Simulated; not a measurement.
The gradient vanishes at this geometry of CH2Cl2Si (point group C2v).

```xyz
6

Cl    -1.8696    -0.0839     1.2816
Cl    -1.5795     0.2466    -1.6092
Si     0.9303    -0.0439     0.0883
C     -0.8003     0.0379    -0.0760
H      1.7872     0.0672    -1.1149
H      1.5318    -0.2238     1.4301
```
Charge 0, spin multiplicity 1.

Task: A frequency calculation with PBE/def2-TZVP, restricted follows. What does it show?

Result: Minimum. Harmonic wavenumbers (cm⁻¹): 161, 183, 260, 388, 391, 474, 571, 811, 869, 1091, 2223, 2263. Another start of this set ends 70.3 kcal/mol lower at this level (C=[Si](Cl)Cl; C2v).
